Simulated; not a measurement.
Species: C3+. Configuration: [He] 2s0.75 3d0.25 (fractional occupations, a model configuration).

Method: Dirac Kohn-Sham, LDA (Slater exchange, Perdew-Wang correlation), spin-unpolarised, spherical densities, point nucleus; open shells fill j = l - 1/2 first; computed with a radial shooting solver on a logarithmic mesh with Libxc functionals.

Energy parts (eV):
| part | energy |
|---|---|
| total | -925.860 |
| kinetic | 922.804 |
| electron-nucleus | -1997.156 |
| Hartree | 243.468 |
| exchange-correlation | -94.977 |

Orbitals (lengths in bohr, moments of r in powers of bohr; r(max) is where P^2 peaks; r(90%) holds 90 % of the orbital's charge):
| orbital | occ. | eigenvalue (eV) | r(90%) | <r^4> | <r> | r(max) |
|---|---|---|---|---|---|---|
| 1s1/2 | 2 | -332.5850 | 0.485 | 0.02566 | 0.2707 | 0.1747 |
| 2s1/2 | 0.75 | -57.3730 | 1.97 | 6.239 | 1.278 | 1.077 |
| 2p1/2 | 0 | -49.7557 | 1.92 | 5.616 | 1.183 | 0.9303 |
| 2p3/2 | 0 | -49.7356 | 1.92 | 5.625 | 1.184 | 0.9308 |
| 3s1/2 | 0 | -21.4455 | 4.58 | 187.6 | 3.161 | 2.986 |
| 3d3/2 | 0.25 | -18.2065 | 4.24 | 132.3 | 2.797 | 2.374 |
| 3d5/2 | 0 | -18.2055 | 4.24 | 132.4 | 2.797 | 2.375 |

The highest occupied level is 3d3/2 at -18.206 eV. The configuration is held as typed, so some empty levels lie below it. The density falls to 0.001 e/bohr^3 at r = 2.89 bohr.

Cost: the run behind this took 0.04 s on one thread (processor not recorded).
